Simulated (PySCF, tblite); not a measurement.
Isomers of C3H13NSi3. Method: GFN2-xTB as coded in tblite; computed harmonic values from a numerical Hessian at the method's own geometry, unscaled. This tight-binding method is rough: wavenumbers can miss measured ones by several per cent, in bad cases by 10 to 20. Modes of hydrogen on silicon can be 10 to 20 % off. One conformer each.

Electronic energies: PBE0/pcSseg-1 single points on the GFN2-xTB geometries (PySCF, gas phase).

```json
{"SMILES": "C=C[SiH2]C[SiH2]N[SiH3]", "electronic energy, lowest = 0 (kcal/mol)": "0.0"}
{"SMILES": "C=N[SiH2]C[SiH2]C[SiH3]", "electronic energy, lowest = 0 (kcal/mol)": "13.3"}
{"SMILES": "C=C[Si@H](N)C[SiH2][SiH3]", "electronic energy, lowest = 0 (kcal/mol)": "8.2"}
{"SMILES": "[SiH3]N([SiH3])C1C[SiH2]C1", "electronic energy, lowest = 0 (kcal/mol)": "19.0"}
{"SMILES": "N[Si@@H]1C[C@@H](C[SiH3])[SiH2]1", "electronic energy, lowest = 0 (kcal/mol)": "12.7"}
```

Problem. How do GFN2-xTB zero-point energies change the relative energies?

Solution. 
```
                          SMILES  ZPE (kcal/mol)  of it from modes above 1550 cm⁻¹  electronic (kcal/mol)  with ZPE, lowest = 0 (kcal/mol)  lowest mode (cm⁻¹)  rings
         C=C[SiH2]C[SiH2]N[SiH3]            88.0                              51.2                    0.0                              0.0                  18      0
       C=C[Si@H](N)C[SiH2][SiH3]            89.2                              52.7                    8.2                              9.4                  13      0
N[Si@@H]1C[C@@H](C[SiH3])[SiH2]1            91.3                              50.0                   12.7                             16.0                  46      1
         C=N[SiH2]C[SiH2]C[SiH3]            87.6                              50.1                   13.3                             12.8                  25      0
      [SiH3]N([SiH3])C1C[SiH2]C1            88.9                              47.0                   19.0                             20.0                  22      1
```

The zero-point energies span 3.7 kcal/mol, from `C=N[SiH2]C[SiH2]C[SiH3]` to `N[Si@@H]1C[C@@H](C[SiH3])[SiH2]1`. The lowest isomer stays, but the order above it changes.

Problem. And how do the electronic energies of GFN2-xTB itself compare?

Solution. `C=C[SiH2]C[SiH2]N[SiH3]` 23.1; `C=C[Si@H](N)C[SiH2][SiH3]` 52.9; `N[Si@@H]1C[C@@H](C[SiH3])[SiH2]1` 40.0; `C=N[SiH2]C[SiH2]C[SiH3]` 41.8; `[SiH3]N([SiH3])C1C[SiH2]C1` 0.0 kcal/mol, lowest = 0. Against the energies above, taken from the same isomer `C=C[SiH2]C[SiH2]N[SiH3]`, the largest difference is 42.1 kcal/mol.

Wall time of the runs with 20 atoms in the input: PBE0/pcSseg-1 NMR shielding in PySCF (5 runs), 42 s to 2.8 min each. They ran on one thread of various Arm Neoverse and Intel Xeon processors. The hosts were shared, so the times are rough.
